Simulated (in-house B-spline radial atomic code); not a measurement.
Inner levels of lawrencium as electrons are removed. A shift is the extra binding of the orbital against the neutral atom ([Rn] 5f14 7s2 7p1). The density at the nucleus is averaged over the nuclear charge. Computed with an all-electron radial atomic-structure program (B-spline basis): Dirac-Hartree-Fock, average of the configuration, finite nuclei.

```json
{"ion": "Lr65+", "configuration": "[Kr] 4d2", "shift of 4s1/2 (eV)": "3377.94", "shift of 4p3/2 (eV)": "3265.35", "shift of 2p1/2 (eV)": "4002.24", "radius of 4s1/2 (bohr)": "0.24567", "radius of 4p3/2 (bohr)": "0.2691", "radius of 2p1/2 (bohr)": "0.037351", "Σ<r²> (bohr²)": "1.0805", "change of density at nucleus (bohr⁻³)": "-270.9"}
{"ion": "Lr66+", "configuration": "[Kr] 4d1", "shift of 4s1/2 (eV)": "3467.7", "shift of 4p3/2 (eV)": "3350.44", "shift of 2p1/2 (eV)": "4129.08", "radius of 4s1/2 (bohr)": "0.24495", "radius of 4p3/2 (bohr)": "0.26811", "radius of 2p1/2 (bohr)": "0.037346", "Σ<r²> (bohr²)": "0.9974", "change of density at nucleus (bohr⁻³)": "2565.3"}
{"ion": "Lr67+", "configuration": "[Ar] 3d10 4s2 4p6", "shift of 4s1/2 (eV)": "3558.02", "shift of 4p3/2 (eV)": "3436.1", "shift of 2p1/2 (eV)": "4257.1", "radius of 4s1/2 (bohr)": "0.24424", "radius of 4p3/2 (bohr)": "0.26713", "radius of 2p1/2 (bohr)": "0.037341", "Σ<r²> (bohr²)": "0.91579", "change of density at nucleus (bohr⁻³)": "5442.6"}
{"ion": "Lr68+", "configuration": "[Ar] 3d10 4s2 4p5", "shift of 4s1/2 (eV)": "3643.31", "shift of 4p3/2 (eV)": "3524.42", "shift of 2p1/2 (eV)": "4388.53", "radius of 4s1/2 (bohr)": "0.24352", "radius of 4p3/2 (bohr)": "0.26597", "radius of 2p1/2 (bohr)": "0.037334", "Σ<r²> (bohr²)": "0.83596", "change of density at nucleus (bohr⁻³)": "4151.7"}
{"ion": "Lr69+", "configuration": "[Ar] 3d10 4s2 4p4", "shift of 4s1/2 (eV)": "3729.03", "shift of 4p3/2 (eV)": "3613.21", "shift of 2p1/2 (eV)": "4520.95", "radius of 4s1/2 (bohr)": "0.24281", "radius of 4p3/2 (bohr)": "0.26497", "radius of 2p1/2 (bohr)": "0.037327", "Σ<r²> (bohr²)": "0.75725", "change of density at nucleus (bohr⁻³)": "2821.1"}
{"ion": "Lr70+", "configuration": "[Ar] 3d10 4s2 4p3", "shift of 4s1/2 (eV)": "3815.18", "shift of 4p3/2 (eV)": "3702.48", "shift of 2p1/2 (eV)": "4654.37", "radius of 4s1/2 (bohr)": "0.2421", "radius of 4p3/2 (bohr)": "0.26398", "radius of 2p1/2 (bohr)": "0.037319", "Σ<r²> (bohr²)": "0.67964", "change of density at nucleus (bohr⁻³)": "1450.2"}
{"ion": "Lr71+", "configuration": "[Ar] 3d10 4s2 4p2", "shift of 4s1/2 (eV)": "3901.77", "shift of 4p3/2 (eV)": "3792.23", "shift of 2p1/2 (eV)": "4788.79", "radius of 4s1/2 (bohr)": "0.2414", "radius of 4p3/2 (bohr)": "0.263", "radius of 2p1/2 (bohr)": "0.037311", "Σ<r²> (bohr²)": "0.6031", "change of density at nucleus (bohr⁻³)": "38.1"}
{"ion": "Lr72+", "configuration": "[Ar] 3d10 4s2 4p1", "shift of 4s1/2 (eV)": "3988.8", "shift of 4p3/2 (eV)": "3882.46", "shift of 2p1/2 (eV)": "4924.2", "radius of 4s1/2 (bohr)": "0.2407", "radius of 4p3/2 (bohr)": "0.26202", "radius of 2p1/2 (bohr)": "0.037303", "Σ<r²> (bohr²)": "0.52761", "change of density at nucleus (bohr⁻³)": "-1416.1"}
```

Time and hardware: 9 timed runs behind this took 0.54 to 3.3 s of wall time each (median 0.68 s), on one thread (processor not recorded).
